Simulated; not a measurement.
Species: Rf-. Configuration: [Rn] 5f14 6d3 7s2. Calculated with a radial shooting solver on a logarithmic mesh with Libxc functionals: scalar-relativistic Kohn-Sham, r2SCAN, spin-polarised, spherical densities, finite nucleus; open shells are filled with parallel spins first (spin-orbit coupling, left out, can overturn this in heavy ions); meta-GGA in the generalised Kohn-Sham scheme; Fermi nuclear charge, rms radius 5.95 fm (estimated from 0.836 A^(1/3) + 0.57 fm); hard spherical wall at 10 bohr.

Radial electron density D(r) = 4 pi r^2 rho(r):

r (bohr)   D(r) (e/bohr)  spin D(r)
0.000484           18.44  0.0000349
0.0006612          26.99  0.0000504
0.0009106          39.14  0.0000713
0.001244           55.02  0.0000965
0.001713           75.75   0.000124
0.00234            99.62   0.000144
0.003223           125.2   0.000138
0.004403           146.4  0.0000671
0.006016           157.3  -0.000131
0.008284           153.3  -0.000548
0.01132            140.1   -0.00120
0.01559            136.7   -0.00188
0.02129            162.3   -0.00148
0.02932            203.4    0.00276
0.04006            207.5     0.0141
0.05473            173.9     0.0307
0.07536            181.2     0.0341
0.103              209.3    0.00465
0.1418             158.8    -0.0171
0.1937             142.9     0.0258
0.2668             152.3     0.0323
0.3644             82.33    0.00179
0.4979             58.89     0.0911
0.6856             52.63    0.00222
0.9367             30.46    -0.0570
1.29               15.89      0.478
1.762              6.719       1.03
2.427              2.537       1.02
3.315              1.365      0.670
4.529             0.7090      0.326
6.238             0.2458      0.121
8.521            0.03049     0.0181

D(r) has 5 maxima, at r = 0.00652, 0.0352, 0.101, 0.240, 0.552 bohr, and minima at 0.0140, 0.0622, 0.173, 0.475 bohr, inside which lie 1.80, 10.65, 30.26, 63.04 electrons.

Time and hardware: the calculation behind this needed 0.26 s of wall time on one thread (processor not recorded).
